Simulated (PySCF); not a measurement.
Field gradients from PBE0/pcSseg-1 densities (PySCF, non-relativistic) at GFN2-xTB geometries, isolated species, one conformer each; χzz is the principal value of largest magnitude, with Q(14N) = 0.02044 b, Q(17O) = −0.0256 b, Q(35Cl) = −0.0817 b. GFN2-xTB bond lengths can be off by several hundredths of an ångström, more for odd bonds, and the gradients follow them. With a basis this small, the couplings can be 20 % off.

Task: Rank these 14N sites by the size of the quadrupole coupling, smallest first.
A. N5 (nitrogen bonded to N and 2 H) in `[CH3:1][C:2]([CH3:3])=[N:4][NH2:5]`
B. The amide nitrogen of `C[C@@H](F)C(N)=O`
C. N4 (nitrogen bonded to C, N and H) in `[CH3:1]/[CH:2]=[N:3]\[NH:4][CH3:5]`
D. N5 (C=N nitrogen) in `[CH3:1]/[C:2]([C:3]#[N:4])=[N:5]/[Si@@H:6]([OH:7])[CH:8]=[O:9]`
E. N4 (imine nitrogen) in `[CH3:1][C:2](=[O:3])/[N:4]=[CH:5]/[C:6]#[C:7][CH2:8][NH2:9]`
F. N3 (pyridine-type nitrogen) in `[CH3:1][c:2]1[n:3][nH:4][c:5]([CH:6]=[O:7])[c:8]1[CH3:9]`

Result: B (4.341 MHz), E (4.589 MHz), D (4.880 MHz), F (5.250 MHz), A (5.938 MHz), C (6.274 MHz).

Task: Rank these 17O sites by the size of the quadrupole coupling, smallest first.
A. The sulfonyl oxygen of `CC(C)(C)CCS(=O)(=O)Cl`
B. O6 (ester single-bonded oxygen) in `[CH2:1]=[C:2]([Cl:3])[O:4][CH2:5][O:6][CH:7]=[O:8]`
C. The ketone oxygen of `CC(=O)c1cpc[nH]1`
D. The aldehyde oxygen of `Cc1cnn(C)c1C=O`
E. The amide oxygen of `C[C@@H](F)C(N)=O`
F. The carbonyl oxygen of `CC(=O)/N=C/C#CCN`

Result: A (7.804 MHz), E (9.366 MHz), B (10.18 MHz), F (10.88 MHz), C (11.39 MHz), D (12.04 MHz).

Task: Rank these 35Cl sites by the size of the quadrupole coupling, smallest first.
A. The chlorine bonded to S of `CC[C@@H](C)[C@H](C)S(=O)(=O)Cl`
B. The aryl chlorine of `Clc1ccnn1C1CC1`
C. The vinyl chlorine of `C=C(Cl)OCOC=O`

Result: A (66.77 MHz), C (73.99 MHz), B (78.02 MHz).

All sites together:

| nucleus | site | Vzz (au) | η | χzz (MHz) |
| --- | --- | --- | --- | --- |
| 14N | N5 (C=N nitrogen) in [CH3:1]/[C:2]([C:3]#[N:4])=[N:5]/[Si@@H:6]([OH:7])[CH:8]=[O:9] | -1.016 | 0.64 | -4.880 |
| 14N | N4 (imine nitrogen) in [CH3:1][C:2](=[O:3])/[N:4]=[CH:5]/[C:6]#[C:7][CH2:8][NH2:9] | -0.955 | 0.32 | -4.589 |
| 14N | N3 (pyridine-type nitrogen) in [CH3:1][c:2]1[n:3][nH:4][c:5]([CH:6]=[O:7])[c:8]1[CH3:9] | -1.093 | 0.38 | -5.250 |
| 14N | the amide nitrogen of C[C@@H](F)C(N)=O | -0.904 | 0.10 | -4.341 |
| 14N | N4 (nitrogen bonded to C, N and H) in [CH3:1]/[CH:2]=[N:3]\[NH:4][CH3:5] | -1.306 | 0.29 | -6.274 |
| 14N | N5 (nitrogen bonded to N and 2 H) in [CH3:1][C:2]([CH3:3])=[N:4][NH2:5] | -1.236 | 0.40 | -5.938 |
| 17O | the amide oxygen of C[C@@H](F)C(N)=O | -1.557 | 0.06 | 9.366 |
| 17O | the sulfonyl oxygen of CC(C)(C)CCS(=O)(=O)Cl | 1.297 | 0.29 | -7.804 |
| 17O | O6 (ester single-bonded oxygen) in [CH2:1]=[C:2]([Cl:3])[O:4][CH2:5][O:6][CH:7]=[O:8] | 1.692 | 0.33 | -10.18 |
| 17O | the aldehyde oxygen of Cc1cnn(C)c1C=O | -2.002 | 0.40 | 12.04 |
| 17O | the carbonyl oxygen of CC(=O)/N=C/C#CCN | -1.808 | 0.22 | 10.88 |
| 17O | the ketone oxygen of CC(=O)c1cpc[nH]1 | -1.893 | 0.34 | 11.39 |
| 35Cl | the chlorine bonded to S of CC[C@@H](C)[C@H](C)S(=O)(=O)Cl | 3.478 | 0.07 | -66.77 |
| 35Cl | the aryl chlorine of Clc1ccnn1C1CC1 | 4.064 | 0.03 | -78.02 |
| 35Cl | the vinyl chlorine of C=C(Cl)OCOC=O | 3.854 | 0.06 | -73.99 |

Time and hardware: 12 timed runs behind this (PBE0/pcSseg-1 NMR shielding; inputs of 12 to 23 atoms) needed 25 s to 3 min of wall time each (median 39 s), on one thread of various Arm Neoverse and Intel Xeon processors (where recorded). Some hosts were shared with other jobs.
